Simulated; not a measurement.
The numbers below are computed, except where a source is named.
Ra+, configuration [Rn] 7s1.

Code: a radial shooting solver on a logarithmic mesh with Libxc functionals. Model: Dirac Kohn-Sham, LDA (Slater exchange, Perdew-Wang correlation), spin-unpolarised, spherical densities, point nucleus.

Energy parts (hartree):
| part | energy |
|---|---|
| total | -25037.1790 |
| kinetic | 30025.5288 |
| electron-nucleus | -64066.3129 |
| Hartree | 9432.1713 |
| exchange-correlation | -428.5662 |

Orbitals (lengths in bohr, moments of r in powers of bohr; r(max) is where P^2 peaks):
\begin{tabular}{lrrrrrr}
orbital & occ. & eigenvalue (hartree) & r(max) & <r> & <1/r> & <r^2> \\ \hline
1s1/2 & 2 & -3820.113 & 0.008776 & 0.01456 & 113.7 & 0.0002961 \\
2s1/2 & 2 & -701.5294 & 0.05189 & 0.06045 & 28.47 & 0.004397 \\
2p1/2 & 2 & -675.5323 & 0.03743 & 0.04922 & 28.38 & 0.003057 \\
2p3/2 & 4 & -562.5840 & 0.04587 & 0.05891 & 21.64 & 0.004229 \\
3s1/2 & 2 & -174.1201 & 0.1462 & 0.1573 & 10.39 & 0.02845 \\
3p1/2 & 2 & -162.3227 & 0.1357 & 0.1481 & 10.30 & 0.02567 \\
3p3/2 & 4 & -136.6156 & 0.1526 & 0.1656 & 8.519 & 0.03188 \\
3d3/2 & 4 & -117.6110 & 0.1177 & 0.1432 & 8.424 & 0.02406 \\
3d5/2 & 6 & -112.2788 & 0.1222 & 0.1484 & 8.050 & 0.02572 \\
4s1/2 & 2 & -42.83362 & 0.3265 & 0.3438 & 4.444 & 0.1336 \\
4p1/2 & 2 & -37.60081 & 0.3229 & 0.3431 & 4.333 & 0.1341 \\
4p3/2 & 4 & -31.04661 & 0.3564 & 0.3789 & 3.717 & 0.1631 \\
4d3/2 & 4 & -22.61893 & 0.3451 & 0.3781 & 3.533 & 0.1649 \\
4d5/2 & 6 & -21.40188 & 0.3549 & 0.3891 & 3.401 & 0.1744 \\
4f5/2 & 6 & -10.35785 & 0.3055 & 0.3851 & 3.112 & 0.1749 \\
4f7/2 & 8 & -10.05522 & 0.3099 & 0.3907 & 3.062 & 0.1800 \\
5s1/2 & 2 & -9.08442 & 0.6891 & 0.7318 & 1.932 & 0.5991 \\
5p1/2 & 2 & -7.13470 & 0.7134 & 0.7675 & 1.818 & 0.6621 \\
5p3/2 & 4 & -5.68659 & 0.7867 & 0.8496 & 1.591 & 0.8111 \\
5d3/2 & 4 & -2.86412 & 0.8681 & 0.9794 & 1.353 & 1.093 \\
5d5/2 & 6 & -2.65908 & 0.8938 & 1.011 & 1.304 & 1.165 \\
6s1/2 & 2 & -1.49522 & 1.517 & 1.673 & 0.7878 & 3.132 \\
6p1/2 & 2 & -0.97751 & 1.683 & 1.907 & 0.6839 & 4.097 \\
6p3/2 & 4 & -0.76599 & 1.893 & 2.161 & 0.5936 & 5.270 \\
7s1/2 & 1 & -0.29190 & 3.805 & 4.256 & 0.2951 & 20.23 \\
\end{tabular}

The highest occupied level is 7s1/2 at -7.943 eV. Summed over all electrons, <r^2> = 78.80 bohr^2, which gives a Langevin (diamagnetic) susceptibility term of -62.4 x 10^-6 cm^3/mol. The density falls to 0.001 e/bohr^3 at r = 4.78 bohr. For comparison, the ionisation energy in NIST's Atomic Spectra Database is 10.147 eV (measured). In exact Kohn-Sham theory the highest level is minus the ionisation energy, but local and semilocal functionals leave it too shallow, through self-interaction and a potential that decays too fast; potentials with the right tail come closer.

Beside tabulated values, note that spin-unpolarised runs miss the spin-polarisation part of the exchange energy of open shells.

Timing: the run behind this needed 0.18 s (wall time) on one thread (processor not recorded).
